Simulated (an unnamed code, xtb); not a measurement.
One start, two levels: Al2(mu-H)2(OH)4 (intended: bonds 1 Al–Al, 2 Al–H, 4 Al–O, 4 H–O; this list joins each bridging H to one Al only), every atom displaced at random, sigma 0.30 A.

```xyz
12

Al     0.4611     0.9972    -0.9293
Al    -0.2061    -0.8238     1.3958
H     -0.9940     0.3302    -0.3445
O      0.2699     2.1781    -0.6117
H      0.2846     3.3821     0.0883
O     -0.2525     0.3453    -2.2750
H     -0.5930    -0.2308    -2.8981
H      1.4636    -0.1137    -0.5813
O      0.7290    -0.7204     2.6070
H      1.1073    -0.1555     3.0966
O     -0.9170    -2.1926     0.1394
H     -1.3530    -2.9961     0.3128
```
Charge 0, spin multiplicity 1.

With GFN2-xTB (xtb) the first stationary point (minimum) lies 294.5 kcal/mol below the start; the listed bonds are there and no others, each bridging H sitting close to one Al and too far from the other to count as bonded; point group C2h.

Problem. What does PBE0-D3(BJ)/def2-TZVP, restricted (unnamed code) give from the same start?

Solution. Nearly symmetric hydrogen bridges: the first stationary point (minimum) lies 326.8 kcal/mol below the start; each bridging H is bonded to both Al, as the name implies (Al1–H3 and Al2–H8 in addition to the listed bonds); point group Ci.
Bond lengths (Å): Al1–Al2 2.561, Al1–H3 1.745, Al1–O4 1.690, Al1–O6 1.688, Al1–H8 1.728, Al2–H3 1.728, Al2–H8 1.745, Al2–O9 1.688, Al2–O11 1.690, O4–H5 0.955, O6–H7 0.955, O9–H10 0.955, O11–H12 0.955; angles (°): Al2–Al1–H3 42.2, Al2–Al1–O4 113.9, Al2–Al1–O6 122.7, Al2–Al1–H8 42.7, H3–Al1–O4 108.6, H3–Al1–O6 112.1, H3–Al1–H8 85.0, O4–Al1–O6 123.4, O4–Al1–H8 106.1, O6–Al1–H8 114.9, Al1–Al2–H3 42.7, Al1–Al2–H8 42.2, Al1–Al2–O9 122.7, Al1–Al2–O11 113.8 (the first ones only).  Bonds are judged by distance (1.2 times the sum of covalent radii, 1.32 for bridging hydrogen, 1.5 where pieces are held stiffly; atoms across a flat four-ring of two O, N, S or halogen bridges, and doubly bridged s-block atoms, are not joined).
